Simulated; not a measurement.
Values are calculated unless marked as measured or tabulated.
All-electron atom: Am81+ in [Ne] 3s2 3p2.

Level of theory: Dirac Kohn-Sham, exchange-only PBE, spin-unpolarised, spherical densities, finite nucleus; open shells fill j = l - 1/2 first; Fermi nuclear charge, rms radius 5.9048 fm (a radial shooting solver on a logarithmic mesh with Libxc functionals).

Energy parts (eV):
| part | energy |
|---|---|
| total | -584715.08 |
| kinetic | 776898.91 |
| electron-nucleus | -1398558.66 |
| Hartree | 43054.79 |
| exchange | -6110.12 |

Orbitals (lengths in bohr, moments of r in powers of bohr):
orbital	occ.	eigenvalue (eV)	<1/r>	small-component weight
1s1/2	2	-133018.3	129.8	1.37e-01
2s1/2	2	-31250.42	33.44	3.32e-02
2p1/2	2	-30563.22	33.38	3.32e-02
2p3/2	4	-25965.56	23.94	2.79e-02
3s1/2	2	-12603.40	13.09	1.31e-02
3p1/2	2	-12352.17	13.00	1.30e-02
3p3/2	0	-11094.74	10.39	1.16e-02
3d3/2	0	-10790.53	10.23	1.13e-02
3d5/2	0	-10518.89	9.721	1.09e-02
4s1/2	0	-6700.311	6.774	6.85e-03

The highest occupied level is 3p1/2 at -12352.2 eV. For comparison, the ionisation energy in NIST's Atomic Spectra Database is 12400 eV (theoretical). In exact Kohn-Sham theory the highest level is minus the ionisation energy; the functional's error, spin-orbit coupling or QED terms that a run lacks, the filling of open shells and the uncertainty of a tabulated value can all part the two.

Beside tabulated values, note that spin-unpolarised runs miss the spin-polarisation part of the exchange energy of open shells.

Time and hardware: the calculation behind this took 0.06 s of wall time on one thread (processor not recorded).
